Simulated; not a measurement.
The numbers below are computed, except where a source is named.
All-electron atom: Ti19+ in [He] 2s1.

Level of theory: non-relativistic Kohn-Sham, r2SCAN, spin-polarised, spherical densities, point nucleus; open shells are filled with parallel spins first; meta-GGA in the generalised Kohn-Sham scheme (a radial shooting solver on a logarithmic mesh with Libxc functionals).

Energy parts (hartree):
| part | energy |
|---|---|
| total | -522.37062 |
| kinetic | 522.31090 |
| electron-nucleus | -1066.44553 |
| Hartree | 37.28568 |
| exchange-correlation | -15.52167 |

Orbitals (lengths in bohr, moments of r in powers of bohr; <r^-3> diverges for s and p1/2; r(max) is where P^2 peaks):
orbital  occ.  eigenvalue (hartree)  <r^-3>   r(max)      <r^4>
1s up       1             -219.8200       -  0.04598  0.0001058
1s down     1             -219.6330       -  0.04601  0.0001053
2s up       1             -50.93595       -   0.2507    0.01560
2p up       0             -49.22261   355.2   0.1983    0.01019
3s up       0             -20.95947       -   0.6280     0.3534
3d up       0             -20.56670   20.63   0.4424     0.1528

The highest occupied level is 2s up at -1386.0 eV. For comparison, the ionisation energy in NIST's Atomic Spectra Database is 1425.3 eV (theoretical). In exact Kohn-Sham theory the highest level is minus the ionisation energy, but local and semilocal functionals leave it too shallow, through self-interaction and a potential that decays too fast; potentials with the right tail come closer. The spin density at the nucleus is 373.2 e/bohr^3 (1s 5.2, 2s 368.0), a Fermi contact field of 1.96e+04 T. The electron density at the nucleus is 6938 e/bohr^3. Summed over all electrons, <r^2> = 0.1104 bohr^2, which gives a Langevin (diamagnetic) susceptibility term of -0.0875 x 10^-6 cm^3/mol.

Run time: the run behind this took 0.08 s (wall time) on one thread (processor not recorded).
